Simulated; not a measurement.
Compare A (`[CH3][SnH2][CH2][SiH3]`) with its isomer B (`CC[SiH2][SnH3]`).

Program: an electronic-structure code. Geometries: PBE0-D4/def2-TZVP. ΔE: electronic, gas phase. CCSD(T)/CBS adds triple-zeta CCSD(T) − MP2 to the extrapolated MP2 energy (def2 sets, frozen cores). DFT in def2-TZVPP. B3LYP here is the variant with VWN-RPA as its local correlation; programs differ in this. Elements past krypton have def2 core potentials. For Sn outer-core shells are correlated without core-valence functions, which leaves a few kJ/mol of doubt a bond. One conformer a species, not always the lowest.

Problem. Which isomer does CCSD(T)/CBS put lower? Give the gap. (An estimate is asked.)

Solution. The calculation gave: A, by 1.1 kcal/mol.

Problem. Give E(B) − E(A) in kcal/mol with r2SCAN-D4, B3LYP, CCSD/def2-TZVPP, HF/def2-TZVPP, MP2/def2-TZVPP, B2PLYP, ωB97M-V. (An estimate is asked.)

Solution. The calculation gave: r2SCAN-D4 -2.0, B3LYP -2.0, CCSD/def2-TZVPP 0.3, HF/def2-TZVPP -1.2, MP2/def2-TZVPP 2.4, B2PLYP -0.3, ωB97M-V -0.9. The order is the other way round with r2SCAN-D4, B3LYP, HF/def2-TZVPP, B2PLYP, ωB97M-V.

Largest T1 diagnostic: 0.012.

In def2-TZVPP, CCSD(T) changes the Hartree–Fock value by +1.9 kcal/mol (the triples alone add +0.4 kcal/mol) and MP2 changes it by +3.6 kcal/mol.

Wall times of runs on species here (14 atoms): PBE0-D4/def2-TZVPP single point (2 runs), 1.6 to 2 s each; PBE0-D4/def2-TZVP relaxation (2 runs), 7.5 to 16 s each. They ran on one NVIDIA H100 GPU, with 2 threads of AMD EPYC 7R13. The hosts and some GPUs were shared, so the times are rough. The program was a development build.
